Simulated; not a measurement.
Charge is removed step by step from the 6s down level of the dubnium ion Db3+, starting from [Xe] 4f14 5d10 5f14 6s(up 1, down 1) 6p6 6d2. Method: scalar-relativistic Kohn-Sham, PBE, spin-polarised, spherical densities, point nucleus; open shells are filled with parallel spins first (spin-orbit coupling, left out, can overturn this in heavy ions); computed with a radial shooting solver on a logarithmic mesh with Libxc functionals.

removed (e),E - E(0) (eV),eigenvalue (eV),E minus straight line (eV)
0,0.000,-111.26,0.000
0.125,14.012,-113.20,-0.867
0.25,28.269,-115.17,-1.491
0.375,42.772,-117.15,-1.868
0.5,57.523,-119.14,-1.997
0.625,72.524,-121.14,-1.876
0.75,87.776,-123.16,-1.504
0.875,103.28,-125.19,-0.879
1,119.04,-127.23,0.000

Removing the whole electron costs 119.04 eV by Delta-SCF, against 111.26 eV from minus the eigenvalue at the starting occupation. Slater's transition state (half an electron removed) gives 119.14 eV. Integrating minus the eigenvalue over the occupation (Janak's theorem) gives 119.17 eV. In this scalar-relativistic scheme the density is built from large components alone, so the theorem holds only approximately. The mean slope of the eigenvalue, de/dn, is 16.0 eV per electron.

Timing: 9 timed runs behind this took 0.34 to 0.43 s of wall time each (median 0.35 s), on one thread (processor not recorded).
